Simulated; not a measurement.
Reaction (formal exchange of groups at a B–O bond): `BOC([SiH3])Br` + `C=C(F)Cl` → `B/C=C(\F)Cl` + `OC([SiH3])Br`

Computed with an electronic-structure code on PBE0-D4/def2-TZVP structures; ΔE is electronic, products minus reactants. CCSD(T)/CBS adds triple-zeta CCSD(T) − MP2 to the extrapolated MP2 energy (def2 sets, frozen cores). Functionals use def2-TZVPP. For Br outer-core shells are correlated without core-valence functions, which leaves a few kJ/mol of doubt a bond. Scalar relativity is left out up to krypton. One conformer a species, not always the lowest.

```csv
level,ΔE (kcal/mol)
r2SCAN,19.4
CAM-B3LYP,22.2
```

(1) What does CCSD(T)/CBS give? (Estimate.)

Largest T1 diagnostic among the species: 0.012.

Answers

(1) The program gave: +22.4 kcal/mol. The listed levels differ from it by -3.0, -0.2 kcal/mol.

The D4 term adds +0.9 kcal/mol with B3LYP and +0.5 kcal/mol with PBE0; it sums over pairs of atoms, weighted by their polarisabilities, and B3LYP, whose exchange is more repulsive, gets the larger term. From BLYP to BHLYP (50 % exact exchange), in def2-TZVPP and without D4, ΔE moves by +1.4 kcal/mol.

CCSD(T)/CBS has its own doubt, a few kJ/mol and more with outer-core shells, so smaller differences from it don't rank the levels.

B3LYP here is the variant with VWN-RPA as its local correlation; programs differ in this.

Wall times of runs on species here (6 to 11 atoms): PBE0-D4/def2-TZVPP single point (4 runs), 2.8 to 3.6 s each; PBE0-D4/def2-TZVP vibrational analysis (4 runs), 73 s to 3 min each. They ran on 2 to 4 threads of Arm Neoverse V1 or Arm Neoverse V2 (where recorded). Some hosts were shared, and the program was a development build.
